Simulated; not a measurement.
What each rung costs, and what it gives

Saddle point of CH7AlSSi, closed shell (CH₇AlSSi ([CH3][Al]([SiH3])[SH]) → CH₃AlS ([CH3][Al][S]) + SiH₄; bonds formed: Si2–H4; bonds broken: Al1–Si2, S3–H4), PBE0-D4/def2-TZVP structure:

```json
{"atom": "Al1", "x (Å)": "-0.6527", "y (Å)": "-0.3896", "z (Å)": "-0.8360"}
{"atom": "Si2", "x (Å)": "0.1963", "y (Å)": "-0.4295", "z (Å)": "1.7275"}
{"atom": "S3", "x (Å)": "-2.0449", "y (Å)": "-1.9103", "z (Å)": "-0.7568"}
{"atom": "H4", "x (Å)": "-0.9631", "y (Å)": "-1.2705", "z (Å)": "0.6414"}
{"atom": "C5", "x (Å)": "0.3745", "y (Å)": "1.0214", "z (Å)": "-1.6753"}
{"atom": "H6", "x (Å)": "1.6559", "y (Å)": "-0.6207", "z (Å)": "1.4966"}
{"atom": "H7", "x (Å)": "-0.2343", "y (Å)": "-1.2982", "z (Å)": "2.8522"}
{"atom": "H8", "x (Å)": "-0.0598", "y (Å)": "0.9937", "z (Å)": "2.0867"}
{"atom": "H9", "x (Å)": "0.1672", "y (Å)": "1.9876", "z (Å)": "-1.2081"}
{"atom": "H10", "x (Å)": "0.1139", "y (Å)": "1.0861", "z (Å)": "-2.7354"}
{"atom": "H11", "x (Å)": "1.4470", "y (Å)": "0.8298", "z (Å)": "-1.5927"}
```

Barriers are electronic and count from the start structure reached by relaxing down the imaginary mode.

Computed with an electronic-structure code (basis: as named in each row); correlated methods freeze the cores. B3LYP uses VWN-RPA correlation. Extrapolation: Hartree–Fock as exp(−7.88 √X), correlation as X^−2.97.

Times are rough, for one single point on 4 threads of a shared host (Arm Neoverse V1).

The estimate by CCSD(T) at an estimated basis limit (MP2 extrapolated from triple and quadruple zeta, plus CCSD(T) − MP2 in triple zeta) is 1.922 eV.

```json
{"method": "HF", "basis": "STO-3G", "time (s)": "under 1", "barrier (eV)": "5.169", "method less estimate": "3.246"}
{"method": "PBE-D4", "basis": "STO-3G", "time (s)": "under 1", "barrier (eV)": "3.165", "method less estimate": "1.242"}
{"method": "SPW92", "basis": "def2-SVP", "time (s)": "under 1", "barrier (eV)": "1.476", "method less estimate": "-0.447"}
{"method": "B3LYP-D4", "basis": "6-31G", "time (s)": "under 1", "barrier (eV)": "2.091", "method less estimate": "0.168"}
{"method": "PBE-D4", "basis": "def2-SVP", "time (s)": "under 1", "barrier (eV)": "1.603", "method less estimate": "-0.319"}
{"method": "PBE0-D4", "basis": "def2-SVP", "time (s)": "1", "barrier (eV)": "1.851", "method less estimate": "-0.072"}
{"method": "SPW92", "basis": "def2-TZVPP", "time (s)": "1", "barrier (eV)": "1.429", "method less estimate": "-0.493"}
{"method": "PBE-D4", "basis": "def2-TZVPP", "time (s)": "2", "barrier (eV)": "1.559", "method less estimate": "-0.364"}
{"method": "BLYP-D4", "basis": "def2-TZVPP", "time (s)": "2", "barrier (eV)": "1.641", "method less estimate": "-0.282"}
{"method": "CCSD(T)", "basis": "def2-SVP", "time (s)": "3", "barrier (eV)": "2.110", "method less estimate": "0.187"}
{"method": "B3LYP-D4", "basis": "def2-TZVPP", "time (s)": "3", "barrier (eV)": "1.827", "method less estimate": "-0.095"}
{"method": "BHLYP-D4", "basis": "def2-TZVPP", "time (s)": "3", "barrier (eV)": "2.103", "method less estimate": "0.180"}
{"method": "PBE0-D4", "basis": "def2-TZVPP", "time (s)": "3", "barrier (eV)": "1.792", "method less estimate": "-0.130"}
{"method": "CAM-B3LYP-D4", "basis": "def2-TZVPP", "time (s)": "3", "barrier (eV)": "2.002", "method less estimate": "0.080"}
{"method": "r2SCAN-D4", "basis": "def2-TZVPP", "time (s)": "4", "barrier (eV)": "1.656", "method less estimate": "-0.266"}
{"method": "RPA on PBE", "basis": "def2-TZVPP", "time (s)": "5", "barrier (eV)": "1.963", "method less estimate": "0.040"}
{"method": "r2SCAN0-D4", "basis": "def2-TZVPP", "time (s)": "5", "barrier (eV)": "1.832", "method less estimate": "-0.091"}
{"method": "wB97M-V", "basis": "def2-SVP", "time (s)": "6", "barrier (eV)": "2.020", "method less estimate": "0.098"}
{"method": "B2PLYP", "basis": "def2-TZVPP", "time (s)": "6", "barrier (eV)": "1.877", "method less estimate": "-0.045"}
{"method": "PBE-QIDH", "basis": "def2-TZVPP", "time (s)": "6", "barrier (eV)": "1.935", "method less estimate": "0.012"}
{"method": "wB97X-V", "basis": "def2-TZVPP", "time (s)": "8", "barrier (eV)": "2.081", "method less estimate": "0.158"}
{"method": "B97M-V", "basis": "def2-TZVPP", "time (s)": "9", "barrier (eV)": "1.733", "method less estimate": "-0.189"}
{"method": "wB97M-V", "basis": "def2-TZVPP", "time (s)": "9", "barrier (eV)": "1.954", "method less estimate": "0.032"}
{"method": "MP2", "basis": "def2-QZVPP", "time (s)": "21", "barrier (eV)": "1.844", "method less estimate": "-0.079"}
{"method": "CCSD(T)", "basis": "def2-TZVPP", "time (s)": "87", "barrier (eV)": "1.979", "method less estimate": "0.057"}
```

All methods are single points on the PBE0-D4 structures.

No T1 diagnostic of these runs exceeds 0.018.

Labels in which every atom is bracketed show which atoms are joined, not bond orders.
